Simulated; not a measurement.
Consider the substitution at a C–C bond: `C[CH2][Mg][O]C` + `C=C(C)O` → `C=C(C)OC` + `C[O][Mg][CH3]`.

Calculated with an electronic-structure code (gas phase, PBE0-D4/def2-TZVP geometries, no zero-point term in ΔE). CCSD(T)/CBS is the MP2 limit (def2-TZVPP, def2-QZVPP) plus CCSD(T) − MP2 in def2-TZVPP, frozen cores. DFT in def2-TZVPP. For Mg outer-core shells are correlated without core-valence functions, which leaves a few kJ/mol of doubt a bond. One conformer a species, not always the lowest.

```
       level  ΔE (eV)
      B97M-V     0.12
HF/CBS(def2)     0.12
```

(1) What does CCSD(T)/CBS give? (Estimate.)

Largest T1 diagnostic among the species: 0.012.

Results:

(1) The calculation gave: +0.17 eV. The listed levels differ from it by -0.05, -0.05 eV.

Leaving LDA and LC-ωPBE aside and taking each functional with its dispersion term where it has one, the values, not all of them listed here, spread over 0.08 eV, from CAM-B3LYP-D4 to PBE-QIDH. LDA lies −0.06 eV from PBE without D4.

CCSD(T)/CBS has its own doubt, a few kJ/mol and more with outer-core shells, so smaller differences from it don't rank the levels.

Wall times of runs on species here (10 to 13 atoms): LC-wPBE/def2-TZVPP single point (2 runs), 1.4 to 2.6 s each on 4 threads; CCSD(T)/def2-TZVPP single point (4 runs), 44 s to 5.1 min each on 2 to 4 threads. They ran on Arm Neoverse V1 or Arm Neoverse V2 (where recorded). Some hosts were shared, so the times are rough. The program was a development build.
